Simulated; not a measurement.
All-electron atom: Lr35+ in [Xe] 4f14. All-electron calculation, Dirac Kohn-Sham, BLYP, spin-unpolarised, spherical densities, finite nucleus; Fermi nuclear charge, rms radius 5.95 fm (estimated from 0.836 A^(1/3) + 0.57 fm). Program: a radial shooting solver on a logarithmic mesh with Libxc functionals.

Normalised radial functions P(r) = r R(r) (large component), r in bohr:

| r | 4f5/2 | 5p1/2 |
|---|---|---|
| 0.0006317 | 0.0000 | 0.0405 |
| 0.0009349 | 0.0000 | 0.0558 |
| 0.001384 | 0.0000 | 0.0772 |
| 0.002048 | 0.0000 | 0.1079 |
| 0.003006 | 0.0000 | 0.1513 |
| 0.004449 | 0.0001 | 0.2148 |
| 0.006584 | 0.0002 | 0.3027 |
| 0.009666 | 0.0008 | 0.4096 |
| 0.01431 | 0.0032 | 0.5140 |
| 0.02117 | 0.0117 | 0.5395 |
| 0.03133 | 0.0410 | 0.3570 |
| 0.046 | 0.1284 | -0.1093 |
| 0.06808 | 0.3615 | -0.6578 |
| 0.1007 | 0.8455 | -0.5848 |
| 0.1479 | 1.5205 | 0.4253 |
| 0.2189 | 1.9883 | 1.0268 |
| 0.324 | 1.6854 | -0.3230 |
| 0.4794 | 0.8091 | -1.6973 |
| 0.7039 | 0.1814 | -1.0623 |
| 1.042 | 0.0121 | -0.1692 |
| 1.542 | 0.0001 | -0.0048 |

4f5/2: eigenvalue -1734.1 eV, 0 radial nodes, <r> = 0.279 bohr, 90 % of the charge inside 0.425 bohr. 5p1/2: eigenvalue -1404.8 eV, 3 radial nodes at r = 0.0427, 0.129, 0.303 bohr, <r> = 0.512 bohr, 90 % of the charge inside 0.718 bohr.

Run time: the calculation behind this needed 0.13 s (wall time) on one thread (processor not recorded).
